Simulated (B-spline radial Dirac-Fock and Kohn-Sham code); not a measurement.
## Ionisation of each subshell: U²¹⁺

System: uranium as U²¹⁺ in the configuration [Xe] 4f14 5d3; nuclear rms radius 5.8571 fm (A = 238).

Level of theory: Dirac-Fock energy differences between relaxed states, corrected for Breit and QED terms; a radial finite-basis atomic code. The model has no electron correlation. Energies are counted from the vacuum level.

All terms are in eV, carry their sign (relaxation lowers the binding energy) and add up to the binding energy; ⟨r⟩ is the mean radius of the orbital in the initial state.

| subshell | −ε (Koopmans) | relaxation | Breit | self-energy | vacuum polarisation | binding energy | ⟨r⟩ (bohr) |
| --- | --- | --- | --- | --- | --- | --- | --- |
| 1s | 116916.8 | -93.40 | -480.09 | -341.26 | 85.14 | 116087.2 | 0.014 |
| 2s | 22410.8 | -51.79 | -59.65 | -55.76 | 13.40 | 22257.0 | 0.057 |
| 2p1/2 | 21601.6 | -57.53 | -98.52 | -4.85 | 1.56 | 21442.2 | 0.046 |
| 2p3/2 | 17769.5 | -51.54 | -52.71 | -5.10 | -0.40 | 17659.7 | 0.056 |
| 3s | 6089.1 | -25.34 | -11.92 | -13.11 | 3.14 | 6041.9 | 0.147 |
| 3p1/2 | 5722.3 | -26.88 | -20.02 | -1.48 | 0.40 | 5674.3 | 0.138 |
| 3p3/2 | 4829.2 | -23.68 | -10.03 | -1.35 | -0.12 | 4794.0 | 0.156 |
| 3d3/2 | 4250.8 | -27.25 | -8.85 | 0.83 | -0.14 | 4215.4 | 0.135 |
| 3d5/2 | 4070.9 | -26.19 | -5.87 | 0.38 | -0.13 | 4039.0 | 0.140 |
| 4s | 1934.3 | -7.69 | -2.87 | -3.50 | 0.84 | 1921.1 | 0.319 |
| 4p1/2 | 1767.5 | -7.84 | -4.84 | -0.33 | 0.10 | 1754.6 | 0.317 |
| 4p3/2 | 1530.2 | -6.37 | -2.16 | -0.30 | -0.04 | 1521.4 | 0.352 |
| 4d3/2 | 1262.8 | -6.71 | -1.62 | 0.25 | -0.04 | 1254.7 | 0.349 |
| 4d5/2 | 1218.6 | -6.28 | -0.90 | 0.14 | -0.04 | 1211.6 | 0.359 |
| 4f5/2 | 868.2 | -7.03 | -0.18 | 0.22 | -0.03 | ? | 0.346 |
| 4f7/2 | 856.8 | -6.80 | 0.15 | 0.17 | -0.03 | 850.3 | 0.351 |
| 5s | 766.4 | -1.06 | -0.79 | -0.96 | 0.23 | 763.9 | 0.646 |
| 5p1/2 | 694.0 | -1.05 | -1.25 | -0.08 | 0.03 | 691.7 | 0.665 |
| 5p3/2 | 630.3 | -0.80 | -0.55 | -0.07 | -0.01 | 628.9 | 0.724 |
| 5d | 520.6 | -0.64 | -0.25 | 0.05 | -0.01 | 519.7 | 0.789 |

Task: Which binding energy belongs in the row of 4f5/2?

Result: 861.2 eV, the sum of the terms in that row (to rounding).

For the deepest level, K (1s), the Breit terms make up -0.414 % of the binding energy, QED -0.221 % and orbital relaxation -0.080 %.

Spin-orbit splittings: 2p 3782.5 eV, 3p 880.3 eV, 3d 176.3 eV, 4p 233.2 eV, 4d 43.12 eV, 4f 10.94 eV, 5p 62.78 eV.

Going to the tabulated ground configuration of the next ion removes an electron from O4,5 (5d), computed at 519.7 eV. NIST lists 525 ± 4 eV as the ionisation energy of this species (theoretical), +5.28 eV from the computed value. Where a p, d or f shell is open in either ion the computed value averages over both j values and all terms, while the table refers to the lowest levels; that difference holds spin-orbit splitting (largest in heavy or highly charged ions), term energies where several electrons share open shells, and correlation, and it can reach 10 % or more.
